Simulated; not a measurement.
Species: the astatine ion At2+. Configuration: [Hg] 6p3. All-electron calculation, Dirac Kohn-Sham, PBE, spin-unpolarised, spherical densities, finite nucleus; open shells fill j = l - 1/2 first; Fermi nuclear charge, rms radius 5.5391 fm. Program: a radial shooting solver on a logarithmic mesh with Libxc functionals.

Spin-orbit splittings of the eigenvalues, e(l+1/2) - e(l-1/2), with zeta = 2 splitting/(2l+1) and mean radii in bohr:

| shell | occ. | splitting (eV) | zeta (eV) | <r> j=l-1/2 | <r> j=l+1/2 |
|---|---|---|---|---|---|
| 2p | 6 | 2600 | 1733 | 0.05196 | 0.06126 |
| 3p | 6 | 586.0 | 390.7 | 0.1559 | 0.1728 |
| 3d | 10 | 123.2 | 49.30 | 0.1498 | 0.1548 |
| 4p | 6 | 146.3 | 97.56 | 0.3632 | 0.3983 |
| 4d | 10 | 27.30 | 10.92 | 0.4000 | 0.4110 |
| 4f | 14 | 6.495 | 1.856 | 0.4149 | 0.4208 |
| 5p | 6 | 29.81 | 19.87 | 0.8348 | 0.9203 |
| 5d | 10 | 3.930 | 1.572 | 1.099 | 1.136 |
| 6p | 3 | 3.718 | 2.479 | 2.192 | 2.443 |

Time and hardware: the calculation behind this took 0.25 s of wall time on one thread of Intel Xeon Platinum 8259CL. The host was shared, so the time is rough.
